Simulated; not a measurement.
Sr3+, configuration [Ar] 3d10 4s2 4p5.

Method: Dirac Kohn-Sham, Wu-Cohen GGA, spin-unpolarised, spherical densities, point nucleus; open shells are shared between the two j in proportion to 2j + 1; computed with a radial shooting solver on a logarithmic mesh with Libxc functionals.

Energy parts (eV):
part                       energy
total                  -86451.166
kinetic                 89054.894
electron-nucleus      -207608.485
Hartree                 34923.483
exchange-correlation    -2821.059

Orbitals (lengths in bohr, moments of r in powers of bohr; <r^-3> diverges for s and p1/2; r(90%) holds 90 % of the orbital's charge):
[
 {"orbital": "1s1/2", "occ.": "2", "eigenvalue (eV)": "-15958.91", "<r^2>": "0.002068", "<r>": "0.03917", "<r^-3>": "-", "r(90%)": "0.0701", "small-component weight": "1.91e-02"},
 {"orbital": "2s1/2", "occ.": "2", "eigenvalue (eV)": "-2186.923", "<r^2>": "0.03503", "<r>": "0.1722", "<r^-3>": "-", "r(90%)": "0.267", "small-component weight": "3.83e-03"},
 {"orbital": "2p1/2", "occ.": "2", "eigenvalue (eV)": "-1993.591", "<r^2>": "0.02669", "<r>": "0.1475", "<r^-3>": "-", "r(90%)": "0.241", "small-component weight": "3.83e-03"},
 {"orbital": "2p3/2", "occ.": "4", "eigenvalue (eV)": "-1925.164", "<r^2>": "0.02810", "<r>": "0.1517", "<r^-3>": "1713", "r(90%)": "0.247", "small-component weight": "3.73e-03"},
 {"orbital": "3s1/2", "occ.": "2", "eigenvalue (eV)": "-363.5868", "<r^2>": "0.2780", "<r>": "0.4920", "<r^-3>": "-", "r(90%)": "0.730", "small-component weight": "9.68e-04"},
 {"orbital": "3p1/2", "occ.": "2", "eigenvalue (eV)": "-293.3354", "<r^2>": "0.2820", "<r>": "0.4912", "<r^-3>": "-", "r(90%)": "0.747", "small-component weight": "9.16e-04"},
 {"orbital": "3p3/2", "occ.": "4", "eigenvalue (eV)": "-282.8300", "<r^2>": "0.2939", "<r>": "0.5017", "<r^-3>": "265.8", "r(90%)": "0.762", "small-component weight": "8.88e-04"},
 {"orbital": "3d3/2", "occ.": "4", "eigenvalue (eV)": "-159.3266", "<r^2>": "0.2992", "<r>": "0.4955", "<r^-3>": "36.32", "r(90%)": "0.803", "small-component weight": "7.72e-04"},
 {"orbital": "3d5/2", "occ.": "6", "eigenvalue (eV)": "-157.4913", "<r^2>": "0.3035", "<r>": "0.4991", "<r^-3>": "34.93", "r(90%)": "0.809", "small-component weight": "7.64e-04"},
 {"orbital": "4s1/2", "occ.": "2", "eigenvalue (eV)": "-69.0512", "<r^2>": "1.983", "<r>": "1.324", "<r^-3>": "-", "r(90%)": "1.93", "small-component weight": "1.93e-04"},
 {"orbital": "4p1/2", "occ.": "1.66667", "eigenvalue (eV)": "-51.0705", "<r^2>": "2.471", "<r>": "1.471", "<r^-3>": "-", "r(90%)": "2.17", "small-component weight": "1.58e-04"},
 {"orbital": "4p3/2", "occ.": "3.33333", "eigenvalue (eV)": "-49.7706", "<r^2>": "2.563", "<r>": "1.499", "<r^-3>": "33.07", "r(90%)": "2.21", "small-component weight": "1.53e-04"}
]

The highest occupied level is 4p3/2 at -49.771 eV. For comparison, the ionisation energy in NIST's Atomic Spectra Database is 56.280 eV (semi-empirical). In exact Kohn-Sham theory the highest level is minus the ionisation energy, but local and semilocal functionals leave it too shallow, through self-interaction and a potential that decays too fast; potentials with the right tail come closer. Summed over all electrons, <r^2> = 22.18 bohr^2, which gives a Langevin (diamagnetic) susceptibility term of -17.6 x 10^-6 cm^3/mol. The density falls to 0.001 e/bohr^3 at r = 3.15 bohr.

Beside tabulated values, note that spin-unpolarised runs miss the spin-polarisation part of the exchange energy of open shells.

Time and hardware: the run behind this took 0.15 s on one thread of Arm Neoverse N1. The host was shared, so the time is rough.
